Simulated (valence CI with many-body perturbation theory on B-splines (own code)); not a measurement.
Results of a calculation; reference values are marked as such.
## Ladder of approximations for Ts LXXXV

Level of theory: valence CI with perturbative core correlation (CI+MBPT): five valence electrons over a frozen Dirac-Fock core [Ar] 3d10, radial functions for each j: 9 s, 9 p, 8 d, 6 f, 3 g, 1 h, with the one-electron correlation potential Σ1 (screened to all orders), the two-electron term Σ2, the three-electron term Σ3, Breit, model QED; selected single and double excitations, second order for the rest (own B-spline code, finite nucleus).

The last digits are not significant, and no measured levels were compared; by estimate large intervals hold to a few tenths of a per cent, small ones and those within an open d or f shell to about a per cent. Among the levels kept, up to 630 cm⁻¹ of a level comes from second order outside the variational space, and about a tenth of that is noise between levels of different J, which matters for small intervals. The start configuration was taken from a lighter ion of the sequence.

Each rung adds one term. CI alone is the Dirac-Coulomb CI over the frozen core; QED comes last and gives the full result, which names the levels. Energies are above (4s^2 4p1/2^2 4p3/2) J=3/2 on the same rung, in eV.

Levels are named by their leading jj configuration (3d3/2^4 stands for four electrons in 3d with j = 3/2), which in mixed levels can hold well under half, so a name can repeat and another be missing. Letters in brackets count levels of one name in rising energy.

| Level | CI alone | + Σ1 | + Σ2 | + Σ3 | + Breit | Full |
| --- | --- | --- | --- | --- | --- | --- |
| (4s^2 4p1/2^2 4d3/2) J=3/2 | 322.9 | 322.4 | 322.0 | 322.0 | 322.1 | 319.5 |
| (4s^2 4p1/2^2 4d5/2) J=5/2 | 551.6 | 551.4 | 550.4 | 550.4 | 547.4 | 545.2 |
| (4s^2 4p1/2^2 4f5/2) J=5/2 | 890.6 | 890.3 | 889.3 | 888.9 | 884.7 | 882.0 |
| (4s^2 4p1/2^2 4f7/2) J=7/2 | 965.6 | 965.5 | 964.6 | 964.2 | 957.9 | 955.4 |
| (4s^2 4p1/2 4p3/2^2) J=3/2 | 1242.2 | 1243.3 | 1244.3 | 1244.4 | 1230.8 | 1230.8 |
| (4s^2 4p1/2 4p3/2^2) J=5/2 | 1251.5 | 1252.5 | 1253.5 | 1253.5 | 1239.6 | 1239.6 |
| (4s^2 4p1/2 4p3/2^2) J=1/2 | 1264.6 | 1265.7 | 1266.5 | 1266.5 | 1253.1 | 1253.0 |
| (4s 4p1/2^2 4p3/2^2) J=5/2 | 1466.1 | 1466.8 | 1467.6 | 1467.7 | 1461.6 | 1455.0 |
| (4s 4p1/2^2 4p3/2^2) J=1/2 | 1495.3 | 1496.0 | 1496.3 | 1496.3 | 1490.4 | 1483.9 |
| (4s 4p1/2^2 4p3/2^2) J=3/2 | 1497.3 | 1498.0 | 1497.9 | 1498.0 | 1491.6 | 1485.3 |
| (4s^2 4p1/2 4p3/2 4d3/2) J=5/2 [a] | 1562.3 | 1562.9 | 1563.6 | 1563.7 | 1549.8 | 1547.2 |
| (4s^2 4p1/2 4p3/2 4d3/2) J=3/2 [a] | 1564.4 | 1565.0 | 1565.6 | 1565.7 | 1552.0 | 1549.4 |
| (4s^2 4p1/2 4p3/2 4d3/2) J=1/2 [a] | 1564.3 | 1564.9 | 1565.6 | 1565.7 | 1552.2 | 1549.6 |
| (4s^2 4p1/2 4p3/2 4d3/2) J=7/2 | 1572.9 | 1573.5 | 1574.2 | 1574.2 | 1559.9 | 1557.3 |
| (4s^2 4p1/2 4p3/2 4d3/2) J=5/2 [b] | 1602.3 | 1602.9 | 1602.4 | 1602.4 | 1588.5 | 1585.8 |
| (4s^2 4p1/2 4p3/2 4d3/2) J=3/2 [b] | 1606.7 | 1607.2 | 1606.3 | 1606.2 | 1592.9 | 1590.0 |
| (4s^2 4p1/2 4p3/2 4d3/2) J=1/2 [b] | 1608.0 | 1608.6 | 1607.8 | 1607.8 | 1594.4 | 1591.7 |
| (4s^2 4p1/2 4p3/2 4d5/2) J=7/2 [a] | 1775.0 | 1775.9 | 1776.6 | 1776.7 | 1760.1 | 1757.8 |
| (4s^2 4p1/2 4p3/2 4d5/2) J=9/2 | 1786.1 | 1787.0 | 1787.6 | 1787.6 | 1770.4 | 1768.2 |

Q: How does the ionisation energy move along the ladder, and which term matters most?

A: CI alone 7418.5, + Σ1 7420.3, + Σ2 7421.4, + Σ3 7420.9, + Breit 7412.9, + QED 7410.7 eV. The largest step is Breit, -7.9 eV.

Run time: the run behind this took 5.6 min of wall time on one thread of Intel Xeon Platinum 8259CL (Skylake/Cascade Lake). The host was shared with other jobs, which can slow a run.
